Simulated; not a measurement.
Compare A (`BB(C)[SiH2]F`) with its isomer B (`B[SiH2]C(B)F`).

Isolated molecules relaxed with PBE0-D4/def2-TZVP; ΔE leaves out vibrations. CCSD(T)/CBS adds triple-zeta CCSD(T) − MP2 to the extrapolated MP2 energy (def2 sets, frozen cores). DFT in def2-TZVPP. B3LYP here is the variant with VWN-RPA as its local correlation; programs differ in this. Each species was taken in one conformer, which may not be the lowest. Close contacts that the SMILES don't draw, and that count in the energies: F···B 1.87 Å in `B[SiH2]C(B)F`.

**Question.** Which isomer does CCSD(T)/CBS put lower? Give the gap. (Estimate.)

**Answer.** The program gave: A, by 57.0 kcal/mol.

**Question.** Give E(B) − E(A) in kcal/mol with HF/def2-TZVPP, r2SCAN-D4, B2PLYP, B3LYP, B3LYP-D4, MP2/def2-TZVPP, CCSD/def2-TZVPP. (An estimate is asked.)

**Answer.** Computed: HF/def2-TZVPP 65.3, r2SCAN-D4 55.8, B2PLYP 57.3, B3LYP 57.7, B3LYP-D4 56.8, MP2/def2-TZVPP 56.8, CCSD/def2-TZVPP 57.8. None reverses the order clearly.

Largest T1 diagnostic: 0.014.

In def2-TZVPP, CCSD(T) changes the Hartree–Fock value by −9.6 kcal/mol (the triples alone add −2.2 kcal/mol) and MP2 changes it by −8.4 kcal/mol. The D4 term adds −1.0 kcal/mol with B3LYP and −0.4 kcal/mol with PBE0; it sums over pairs of atoms, weighted by their polarisabilities, and B3LYP, whose exchange is more repulsive, gets the larger term.

Wall times of runs on species here (12 atoms): PBE0-D4/def2-TZVPP single point (2 runs), 2.5 to 2.7 s each; B3LYP-D4/def2-TZVPP single point (2 runs), 4.1 to 4.4 s each; PBE0-D4/def2-TZVP relaxation (2 runs), 27 to 37 s each; CCSD(T)/def2-TZVPP single point (2 runs), 2.1 to 2.3 min each. They ran on 4 threads of Arm Neoverse V1 or Arm Neoverse V2. The hosts were shared, so the times are rough. The program was a development build.
